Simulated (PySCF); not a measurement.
Here is a job for PySCF. It runs chloroform as a triplet, an excited state: the molecule's ground state is a closed-shell singlet.
```python
from pyscf import gto, scf, cc

mol = gto.M(
    atom='''
Cl   -0.800000    1.481100   -0.435100
C     0.002900    0.001100    0.115800
Cl   -0.902500   -1.429700   -0.405600
Cl    1.668900   -0.063700   -0.483400
H     0.030600    0.011200    1.208400
''',
    basis='sto-3g',
    charge=0,
    spin=2,
    verbose=4,
)

mf = scf.UHF(mol)
mf.kernel()

mycc = cc.CCSD(mf, frozen=16)
mycc.kernel()
et = mycc.ccsd_t()
print('E(CCSD(T)) = %.10f' % (mycc.e_tot + et))
```

### Question
Estimate the MP2 correlation energy that CCSD(T)/STO-3G in PySCF returns for this input.

### Answer
-0.0855 Eh

### Question
Estimate the total energy that CCSD(T)/STO-3G returns for this input.

### Answer
-1401.491648 Ha

### Question
Estimate the coupled-cluster correlation energy (without the perturbative part) that CCSD(T)/STO-3G returns for this input.

### Answer
-0.1293 Eh

### Question
What number of basis functions does CCSD(T)/STO-3G give?

### Answer
33

### Question
What is the computed SCF-reference Mulliken (on the basis functions themselves) charges in atom order (CCSD(T)/STO-3G)?

### Answer
Cl1 -0.07, C2 0.04, Cl3 -0.07, Cl4 -0.07, H5 0.18

### Question
Predict the SCF-reference dipole moment from CCSD(T)/STO-3G.

### Answer
2.33 D

These values belong to the state on which the SCF converged, which isn't shown to be the lowest.
